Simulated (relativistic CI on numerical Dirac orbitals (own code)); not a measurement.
Radial Dirac CI calculation of Mn21+.

Command:

```sh
python run_levels.py task.json out
```

Input:

```
atom Mn  Z=25  charge=21  electrons=4
nucleus A=55  rms_radius_fm=3.7057
hamiltonian dirac-coulomb  breit=on  qed=on  c_scale=1
orbitals kli  potential=per-configuration
slater_scale 1
correlation none
mixing on
grid step=0.0125 r_max=5.1
scf mixing=0.4 start=bare max_iterations=150 tolerance=2e-08 node_fill=0.05
configurations
  [He] 2s2
  [He] 2s 2p
  [He] 2p2
end
```

Output:

```
SCF 1: [He] 2s2
 iter      energy (Ha)   residual   last orbital (Ha)
    1      -748.373210   1.58e+00    -78.95185
    2      -748.907994   9.46e-01    -73.43342
    3      -749.208407   1.86e-02    -65.46165
    4      -749.208372   1.52e-03    -65.50662
    5      -749.208383   1.63e-05    -65.49998
    6      -749.208384   7.09e-07    -65.50011
    7      -749.208384   1.74e-08    -65.50011
SCF 2: [He] 2s 2p
 iter      energy (Ha)   residual   last orbital (Ha)
    1      -746.282242   1.60e+00    -78.28818
    2      -746.915656   9.59e-01    -72.16409
    3      -747.269138   3.36e-02    -63.26573
    4      -747.269540   8.52e-03    -63.36699
    5      -747.269539   1.27e-04    -63.41659
    6      -747.269540   2.34e-05    -63.41620
    7      -747.269540   5.17e-08    -63.41620
    8      -747.269540   1.41e-08    -63.41620
SCF 3: [He] 2p2
 iter      energy (Ha)   residual   last orbital (Ha)
    1      -743.437583   1.68e+00    -78.28818
    2      -744.209226   1.00e+00    -71.90284
    3      -744.636304   2.59e-02    -62.78301
    4      -744.636781   3.43e-03    -62.86505
    5      -744.636781   2.73e-05    -62.84967
    6      -744.636781   2.17e-06    -62.84991
    7      -744.636781   8.41e-08    -62.84991
    8      -744.636781   1.15e-10    -62.84991
orbital energies (Ha): 1s -286.3477  2s -65.5001
configuration averages (Ha): Dirac-Coulomb, Breit, QED
  2s2                           -749.208384    0.240484    0.275280
  2s 2p                         -747.269540    0.242537    0.260248
  2p2                           -744.636781    0.247440    0.245156
levels: no., configuration, term, J, E (cm-1), weight
   1 2s2                    1S   0                0.0  0.96
   2 2s 2p                  3P*  0           334177.0  1.00
   3 2s 2p                  3P*  1           361155.8  0.98
   4 2s 2p                  3P*  2           437949.6  1.00
   5 2s 2p                  1P*  1           722606.2  0.98
   6 2p2                    3P   0           913803.0  0.95
   7 2p2                    3P   1           970518.0  1.00
   8 2p2                    3P   2          1012496.4  0.79
   9 2p2                    1D   2          1134497.1  0.79
  10 2p2                    1S   0          1351010.5  0.91
lowest total energy -748.959594 Ha
end: converged
```

Against the reference input this run has: start potential bare. The reference run ends at -748.959594 Ha with Breit and QED terms. The change (start potential bare) leaves the energy and the levels as they were.
